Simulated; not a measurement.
Reactions of CH₆B₂, SMILES `BBC`.

Program: an electronic-structure code. Geometries: PBE0-D4/def2-TZVP. ΔE: electronic, gas phase. CBS: MP2 limit from def2 TZ/QZ plus the TZ coupled-cluster correction, frozen cores. This one scheme is used for every species, atoms too. DFT in def2-TZVPP. Open shells (•) are unrestricted, without spin–orbit coupling. Spin–orbit coupling would lower the free atoms: a little for B, C. Elements past krypton have def2 core potentials. Bonds to Ga, I are less sure, by a few kJ/mol each and by 10 to 20 or more in all where they break to atoms, as the def2 sets lack core-valence functions. Scalar relativity is left out up to krypton. Each species was taken in one conformer, which may not be the lowest. Close contacts that the SMILES don't draw, and that count in the energies: I···B 2.66 Å in `BB(C)I`; O···B 1.66 Å in `BC(O)O`; B···O 1.72 Å in `BOC(B)O`.

```
                                                           reaction  ωB97M-V (kJ/mol)  CCSD(T)/CBS(def2) (kJ/mol)
                                      `BBC` + `FCS` → `CBSCF` + BH₃              -100                        -104
                                           `BBC` → 2 B• + C• + 6 H•              3189                        3152
                              `BBC` + `N[SiH3]` → `CBN[SiH3]` + BH₃              -139                        -141
                                        `BBC` + `BC` → `CBBC` + BH₃                 9                           7
                                   `BBC` → `BB` + `[CH2]` (triplet)               483                         480
                   `BBC` + `OC(F)CF` → `B[C@@H](F)[C@H](O)F` + `BC`                -2                           0
`BBC` + `[OH][GaH][CH2][AlH2]` → `CB[CH2][AlH2]` + `[BH2][GaH][OH]`               -15                         -13
               `BBC` + `[F][Ga]([F])[I]` → `BB(C)I` + `[F][GaH][F]`                21                          17
                                `BBC` + `BC(O)O` → `BOC(B)O` + `BC`              -128                        -129
                              `BBC` + `F[SiH3]` → `BB[SiH2]F` + CH₄                 1                           0
```

Largest T1 diagnostic: 0.015, for `[BH2][GaH][OH]`.

Wall times of runs on species here (3 to 12 atoms): PBE0-D4/def2-TZVPP single point (23 runs), 0.25 to 5 s each; B97M-V/def2-TZVPP single point (20 runs), 1 to 12 s each; wB97M-V/def2-TZVPP single point (23 runs), 0.9 to 19 s each; PBE0-D4/def2-TZVP relaxation (23 runs), 0.85 to 98 s each; CCSD(T)/def2-TZVPP single point (23 runs), 0.55 s to 7.4 min each; PBE0-D4/def2-TZVP vibrational analysis (20 runs), 1.7 s to 2.8 min each. They ran on 2 to 4 threads of various AMD EPYC, Arm Neoverse and Intel Xeon processors (where recorded). Some hosts were shared, so the times are rough. The program was a development build.
